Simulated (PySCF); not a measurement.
# UHF on Th⁶⁵⁺ (thorium, charge +65)

Configuration: [Ar] 3d7, high-spin 4F determinant. Computed with PySCF 2.14 in an uncontracted even-tempered set (17 s from 19 bohr⁻², ratio 2.5; 13 p from 25 bohr⁻², ratio 2.5; 7 d from 25 bohr⁻², ratio 2.5; 4 f from 97 bohr⁻², ratio 2.7; 3 g from 150 bohr⁻², ratio 2.7), with scalar relativity by spin-free X2C-1e.

* Total energy: -22313.479305 hartree
* One-electron energy: -25055.9820 hartree
* Hartree (Coulomb) energy: 3034.7333 hartree
* Exchange energy: -292.2306 hartree
* ⟨S²⟩: 3.7501
* ⟨L²⟩: 12.001
* Sum of ⟨r⟩: 2.596 bohr
* Sum of ⟨r²⟩: 0.3820 bohr²

```tsv
shell	electrons	mean orbital energy (eV)	spread (eV)	rms radius, mean of both spins (bohr)
1s α	1	-114860.5	0	0.0158
1s β	1	-114859.8	0	0.0158
2s α	1	-25068.8	0	0.0636
2s β	1	-25036.3	0	0.0636
2p α	3	-21848.2	0	0.0596
2p β	3	-21813.2	0	0.0596
3s α	1	-9322.0	0	0.158
3s β	1	-9279.7	0	0.158
3p α	3	-8390.8	0	0.161
3p β	3	-8340.7	0	0.161
3d α	5	-7571.9	9.937	0.145
3d β	2	-7544.3	0	0.145
```

Spin-orbit coupling is strong in this species (close to jj coupling), so the high-spin LS determinant is a model state, not a physical level.

Densities and radii are taken from the X2C orbitals without a picture-change correction, which distorts them close to the nucleus.

Spin-orbit constants ζ (cm⁻¹) from the X2C one-electron operator on these orbitals: bare nucleus, nucleus screened by l(l+1)(2l+1)/3 electrons, and screened by the Breit-Pauli mean field of the electrons.

```json
{"shell": "2p", "bare": "16590000", "screened nucleus": "16220000", "mean field": "16110000"}
{"shell": "3p", "bare": "4172000", "screened nucleus": "4080000", "mean field": "4057000"}
{"shell": "3d", "bare": "642300", "screened nucleus": "570900", "mean field": "563700"}
```

To first order the Landé constant is A = -187900 cm⁻¹, so the lowest level has J = 9/2 and lies 105 eV below the centre of the term. This holds in LS coupling only, and this species is close to jj coupling.
